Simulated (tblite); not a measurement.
C4H5F2N.
Numbering: `[H]/[N:1]=[C:2]1\[CH2:3][CH2:4][C:5]1([F:6])[F:7]` (hydrogens: H8 on N1; H9, H10 on C3; H11, H12 on C4)

Computed with GFN2-xTB (tblite), gas phase: Langevin dynamics at 600 K from the optimised GFN2-xTB geometry, time step 0.5 fs, friction 0.01 fs⁻¹, 2000 steps. The instantaneous temperature is 2·E(kin)/(3Nk) with all 3N coordinates.

| t (fs) | T (K) | E(pot) above start (eV) | N1=C2 (Å) | C2–C3 (Å) | C3–C4 (Å) | C4–C5 (Å) | C5–F6 (Å) | N1–H8 (Å) |
| --- | --- | --- | --- | --- | --- | --- | --- | --- |
| 0 | 523 | 0.000 | 1.243 | 1.517 | 1.541 | 1.537 | 1.355 | 1.018 |
| 50 | 486 | 0.482 | 1.243 | 1.579 | 1.541 | 1.563 | 1.322 | 1.009 |
| 100 | 434 | 0.360 | 1.226 | 1.537 | 1.549 | 1.502 | 1.370 | 1.030 |
| 150 | 427 | 0.542 | 1.274 | 1.495 | 1.555 | 1.579 | 1.415 | 1.014 |
| 200 | 475 | 0.474 | 1.239 | 1.524 | 1.536 | 1.503 | 1.370 | 0.993 |
| 250 | 369 | 0.588 | 1.207 | 1.504 | 1.598 | 1.506 | 1.337 | 0.991 |
| 300 | 367 | 0.722 | 1.252 | 1.501 | 1.547 | 1.583 | 1.364 | 0.989 |
| 350 | 481 | 0.732 | 1.271 | 1.563 | 1.557 | 1.489 | 1.373 | 0.981 |
| 400 | 430 | 0.970 | 1.196 | 1.664 | 1.560 | 1.637 | 1.422 | 1.000 |
| 450 | 1029 | 0.808 | 1.254 | 1.448 | 1.510 | 1.580 | 1.331 | 0.986 |
| 500 | 755 | 0.932 | 1.301 | 1.458 | 1.564 | 1.625 | 1.341 | 0.975 |
| 550 | 552 | 0.868 | 1.222 | 1.524 | 1.495 | 1.575 | 1.354 | 0.977 |
| 600 | 715 | 0.878 | 1.222 | 1.490 | 1.555 | 1.593 | 1.293 | 0.983 |
| 650 | 605 | 0.962 | 1.287 | 1.556 | 1.594 | 1.574 | 1.418 | 1.022 |
| 700 | 526 | 0.695 | 1.213 | 1.553 | 1.509 | 1.482 | 1.331 | 1.014 |
| 750 | 421 | 0.766 | 1.258 | 1.443 | 1.596 | 1.549 | 1.442 | 1.074 |
| 800 | 511 | 0.749 | 1.257 | 1.520 | 1.542 | 1.481 | 1.323 | 1.048 |
| 850 | 502 | 0.717 | 1.238 | 1.520 | 1.626 | 1.634 | 1.331 | 1.063 |
| 900 | 362 | 0.656 | 1.244 | 1.471 | 1.474 | 1.519 | 1.357 | 1.030 |
| 950 | 514 | 0.736 | 1.270 | 1.512 | 1.546 | 1.616 | 1.398 | 0.988 |
| 1000 | 459 | 0.510 | 1.250 | 1.579 | 1.555 | 1.558 | 1.345 | 0.966 |

Problem. From 500 fs on, how do temperature and potential energy compare with equipartition?

Solution. The mean temperature of these 11 frames is 538 K against the target 600 K, and the mean potential energy 0.77 eV against 30 × kT/2 = 0.78 eV for 30 classical harmonic modes. For 12 atoms in a canonical ensemble the temperature itself scatters by T·√(2/(3N)) = 141 K; here its standard deviation is 111 K. The whole run lasts only 10 friction times of 100 fs, so these averages carry a wide statistical error.

Problem. What are the kinetic and total energies of the listed frame with the highest potential energy?

Solution. The one at 400 fs, 0.970 eV above the start. Its kinetic energy is 3NkT/2 = 0.668 eV at 430 K, so the sum is 1.64 eV; over the listed frames the sum runs from 0.81 to 2.40 eV, since the thermostat adds and removes energy.

Problem. How much do the listed bonds fluctuate from 500 fs on?

Solution. 
| bond | at the start (Å) | mean (Å) | standard deviation (Å) |
| --- | --- | --- | --- |
| N1=C2 | 1.243 | 1.251 | 0.026 |
| C2–C3 | 1.517 | 1.512 | 0.041 |
| C3–C4 | 1.541 | 1.550 | 0.043 |
| C4–C5 | 1.537 | 1.564 | 0.051 |
| C5–F6 | 1.355 | 1.357 | 0.042 |
| N1–H8 | 1.018 | 1.013 | 0.036 |

The motion is classical and holds no zero-point motion.

What follows is the cost of the whole dynamics run. The run took 6.6 s wall on an INTEL XEON PLATINUM 8581C at 2.10 GHz with one thread, shared host with 80 logical CPUs at a one-minute load of 11, and the process peaked at 0.18 GiB of memory.

Hardware: one thread of Intel Xeon Platinum 8581C. The machine was shared with other jobs.
